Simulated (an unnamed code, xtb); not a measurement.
Isomers of C6H7BO2 in order of energy

4 gas-phase structures of C6H7BO2, from a drawn sample of its isomers (lower ones may exist). Each was relaxed with GFN2-xTB:

A. `B1Cc2occc2CO1`, a singlet
B. `C=C1COB(C#CC)O1`, a singlet
C. `OB(O)c1ccccc1`, a singlet
D. `OB(O)C=C1C=CC=C1`, a singlet

Task: Estimate their order in r2SCAN-D4/def2-SVP//GFN2-xTB energy at these geometries, lowest first.

Result: Calculated order at r2SCAN-D4/def2-SVP//GFN2-xTB: C (0.0), D (37.9), A (61.6), B (63.7) kcal/mol.

Energies above the lowest of each column, in kcal/mol; the last columns are at r2SCAN-D4/def2-SVP geometries and were run for some of them only (a dash: not run or not comparable):

| structure | GFN2-xTB | HF/STO-3G | r2SCAN-D4/def2-SVP//GFN2-xTB | r2SCAN-D4/def2-SVP | CCSD(T)/def2-SVP + ΔMP2/def2-TZVPP |
| --- | --- | --- | --- | --- | --- |
| C | 0.0 | 0.0 | 0.0 | 0.0 | 0.0 |
| D | 31.5 | 44.1 | 37.9 | 37.5 | 33.8 |
| A | 13.1 | 12.0 | 61.6 | 60.8 | 66.3 |
| B | 37.3 | 24.3 | 63.7 | – | – |

Every level run on C puts it lowest or level with the lowest. Flexible structures stand in one conformer each, not always the lowest. Frequencies (GFN2-xTB) were run for A, C, D alone. The ΔMP2 step shifts differences by up to 3.8 kcal/mol, which makes them less sure. ΔMP2 is the change of the MP2 energy from the smaller to the larger basis.

Over these structures GFN2-xTB departs from r2SCAN-D4/def2-SVP//GFN2-xTB by 17.1 kcal/mol on average once a common shift is removed. The r2SCAN-D4/def2-SVP//GFN2-xTB energy: about 1.9 s on a shared host (unnamed code, xtb 6.7.1).

Hardware used for the timed runs behind this: 2 threads of Intel Xeon 6975P-C (Granite Rapids). The machines were shared, and the unnamed code was a development build.
